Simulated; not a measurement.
Total energies of C2H3ClFNSi, SMILES `C[Si](F)(Cl)C#N`.

```tsv
atom	x (Å)	y (Å)	z (Å)
C1	0.2428	1.1405	-0.5080
Si2	0.0407	-0.6548	-0.2006
F3	-0.8952	-1.3236	-1.2885
Cl4	1.8081	-1.6450	-0.1741
C5	-0.7742	-0.9567	1.4278
N6	-1.2755	-1.0929	2.4552
H7	-0.7319	1.6340	-0.5112
H8	0.8595	1.5908	0.2726
H9	0.7257	1.3077	-1.4732
```

The species carries charge 0 and has multiplicity 1. All single points use the PBE0-D4/def2-TZVP geometry. Basis def2-TZVPP.

RPA on PBE orbitals: Hartree–Fock energy of these orbitals -980.00572 Eh, correlation -1.66721 Eh (frozen core).

```json
{"functional": "r2SCANh", "energy without D4 (Eh)": "-982.37187", "D4 term (kJ/mol)": "-6.1"}
{"functional": "ωB97M-V", "energy without D4 (Eh)": "-982.45441", "D4 term (kJ/mol)": "–"}
```

Give the same for LDA (SPW92), PBE, revPBE, BLYP, r2SCAN, B97M-V, PBE0, B3LYP, r2SCAN0, HSE06 (plane-wave form), BHLYP, CAM-B3LYP, LC-ωPBE, ωB97X-V, B2PLYP, PBE-QIDH. (Estimate.)

The calculation gave: 
```tsv
functional	energy without D4 (Eh)	D4 term (kJ/mol)
LDA (SPW92)	-978.11316	–
PBE	-981.95860	-23.1
revPBE	-982.33652	-65.2
BLYP	-982.50346	-50.2
r2SCAN	-982.38813	-5.7
B97M-V	-982.32818	–
PBE0	-982.03004	-19.7
B3LYP	-982.59545	-37.4
r2SCAN0	-982.34875	-6.8
HSE06 (plane-wave form)	-982.00482	-18.5
BHLYP	-982.44757	-29.6
CAM-B3LYP	-982.49293	-20.2
LC-ωPBE	-982.19130	–
ωB97X-V	-982.37255	–
B2PLYP	-982.15691	–
PBE-QIDH	-981.83578	–
```

B3LYP takes the VWN-RPA correlation (the form of Gaussian; ORCA's B3LYP/G). HSE06 is the plane-wave form, built on full-range PBE exchange. The double hybrids freeze the cores in their second-order part.

LC-ωPBE has ω = 0.4 bohr⁻¹.

Wall-clock times of runs on this molecule (9 atoms): LC-wPBE/def2-TZVPP single point, 3.7 s on 2 threads; PBE0-D4/def2-TZVPP single point, 5.5 s on 2 threads; wB97X-V/def2-TZVPP single point, 11 s on 2 threads; wB97M-V/def2-TZVPP single point, 16 s on 2 threads; PBE0-D4/def2-TZVP relaxation, 25 s on one NVIDIA H100 GPU, with 2 threads; PBE0-D4/def2-TZVP vibrational analysis, 1.8 min on one NVIDIA H100 GPU, with 2 threads. The processor was AMD EPYC 7R13. The hosts and some GPUs were shared, and the program was a development build.
